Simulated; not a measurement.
Energy profile

The step: C₂H₈BNO ([CH3][N]([CH3])[BH][OH]) → BHO ([BH][O]) + C₂H₇N (CNC) (still joined by a long B–N bond); bonds formed: N2–H6; bonds broken: O5–H6; bonds weakened to dative contacts: B1–N2 (atoms numbered as in the saddle structure below).

```
atom    x (Å)    y (Å)    z (Å)
  B1  -0.9041   0.6640   1.1269
  N2   0.1543   0.1099   0.1179
  C3   0.4255  -1.3186   0.1687
  C4   0.1082   0.6362  -1.2377
  O5  -0.1531   1.3639   1.9303
  H6   0.6463   0.8526   1.0392
  H7  -2.0776   0.4348   1.0731
  H8  -0.3576  -1.8916  -0.3396
  H9   1.3823  -1.5399  -0.3120
 H10   0.4771  -1.6457   1.2086
 H11  -0.6917   0.1670  -1.8208
 H12   1.0585   0.4548  -1.7470
 H13  -0.0681   1.7127  -1.2077
```

Electronic energies by CCSD(T) at an estimated basis limit (MP2 extrapolated from triple and quadruple zeta, plus CCSD(T) − MP2 in triple zeta), on PBE0-D4/def2-TZVP structures; C2H8BNO, singlet; no counterpoise correction. Computed with an electronic-structure code (basis: def2-TZVPP and def2-QZVPP); correlated methods freeze the cores. Extrapolation: Hartree–Fock as exp(−7.88 √X), correlation as X^−2.97.

(1) Give the profile in kJ/mol, counted from the start structure. (Judge from chemistry; the value comes from the calculation.)

T1 diagnostic: at most 0.020.

Results:

(1) Computed:
```json
{"point": "start structure", "kJ/mol": "0.0"}
{"point": "saddle", "kJ/mol": "194.0"}
{"point": "end structure", "kJ/mol": "107.5"}
{"point": "separated: BHO (linked as [BH][O]; B1, O5, H7; singlet) + C2H7N (linked as [CH3][NH][CH3]; N2, C3, C4, H6, H8, H9, H10, H11, H12, H13; singlet)", "kJ/mol": "164.3"}
```

For scale, one of the runs: CCSD(T)/def2-TZVPP, 267 basis functions, launched by `dft run in.yaml --threads 8 --pin off --events-out ev --progress --plain --max-ram 19148MiB`. The run took 91 s on 8 CPU threads of an Intel Xeon Platinum 8488C (shared host), with 7.3 GiB of host memory at its peak.
